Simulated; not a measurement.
At II, configuration [Xe] 4f14 5d9.75 6s2 6p4 5f0.25 (fractional occupations, a model configuration).

Calculated with a radial shooting solver on a logarithmic mesh with Libxc functionals: Dirac Kohn-Sham, PBE, spin-unpolarised, spherical densities, point nucleus; open shells are shared between the two j in proportion to 2j + 1.

Energy parts (Ry):
part                        energy
total                  -45853.6029
kinetic                 54162.2961
electron-nucleus      -116627.8749
Hartree                 17442.5065
exchange-correlation     -830.5305

Orbitals (lengths in bohr, moments of r in powers of bohr; <r^-3> diverges for s and p1/2; r(max) is where P^2 peaks):
orbital      occ.  eigenvalue (Ry)   <r^-3>    r(max)
1s1/2           2        -7039.029        -  0.009289
2s1/2           2        -1275.591        -   0.05453
2p1/2           2        -1226.462        -   0.03964
2p3/2           4        -1035.309    26570   0.04771
3s1/2           2        -311.8594        -    0.1535
3p1/2           2        -289.6684        -    0.1428
3p3/2           4        -246.5742     6370    0.1590
3d3/2           4        -210.5693     1123    0.1231
3d5/2           6        -201.5111    901.4    0.1275
4s1/2           2        -74.13707        -    0.3439
4p1/2           2        -64.40973        -    0.3409
4p3/2           4        -53.64773     1601    0.3733
4d3/2           4        -37.91723    258.9    0.3632
4d5/2           6        -35.91112    202.8    0.3729
4f5/2           6        -15.41449    46.53    0.3254
4f7/2           8        -14.93711    43.94    0.3298
5s1/2           2        -14.55488        -    0.7369
5p1/2           2        -11.08077        -    0.7674
5p3/2           4         -8.88317    323.5    0.8416
5d3/2         3.9         -3.94238    38.43    0.9483
5d5/2        5.85         -3.65117    29.49    0.9758
6s1/2           2         -2.19263        -     1.696
6p1/2     1.33333         -1.37920        -     1.930
6p3/2     2.66667         -1.11805    37.11     2.164
7s1/2           0         -0.46372        -     4.396
6d3/2           0         -0.35030    1.723     3.452
6d5/2           0         -0.33741    1.310     3.593
7p1/2           0         -0.31560        -     5.474
7p3/2           0         -0.28494    4.450     6.089
5f5/2    0.107143         -0.12966  0.01164     10.30
5f7/2    0.142857         -0.12957  0.01067     10.30

The highest occupied level is 5f7/2 at -1.763 eV. The configuration is held as typed, so some empty levels lie below it. The density falls to 0.001 e/bohr^3 at r = 4.27 bohr.

The run behind this needed 0.27 s of wall time on one thread of Arm Neoverse V2. The host was shared with other jobs, which can slow a run.
